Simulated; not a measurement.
The numbers below are computed, except where a source is named.
Ionisation of neutral nobelium, [Rn] 5f14 7s2, to No+, [Rn] 5f14 7s1, under several functionals. Scalar-relativistic Kohn-Sham, spin-polarised, spherical densities, point nucleus; open shells are filled with parallel spins first (spin-orbit coupling, left out, can overturn this in heavy ions); a radial shooting solver on a logarithmic mesh with Libxc functionals.

| functional | E(No) (hartree) | Exc (hartree) | IE (eV) | -e(HOMO) (eV) | <r> HOMO (bohr) | IE error (eV) |
|---|---|---|---|---|---|---|
| exchange-only LDA | -36563.7818 | -543.6919 | 5.884 | 3.468 | 3.811 | -0.742 |
| LDA (Slater exchange, Perdew-Wang correlation) | -36574.8736 | -554.8884 | 6.978 | 4.345 | 3.708 | +0.352 |
| AM05 | -36575.9836 | -556.0121 | 6.615 | 4.092 | 3.749 | -0.012 |
| SOGGA | -36583.2414 | -563.1065 | 6.543 | 4.049 | 3.755 | -0.084 |
| BLYP | -36593.9518 | -573.6435 | 6.770 | 4.065 | 3.749 | +0.144 |
| XLYP | -36595.5741 | -575.2470 | 6.826 | 4.084 | 3.756 | +0.199 |

NIST Atomic Spectra Database: 6.626 eV (measured). Closest: AM05. The Delta-SCF values span 1.09 eV, the total energies 31.79 hartree. The highest occupied level is 7s.

Run times: 12 timed runs behind this took 0.38 to 0.43 s of wall time each (median 0.41 s), on one thread (processor not recorded).
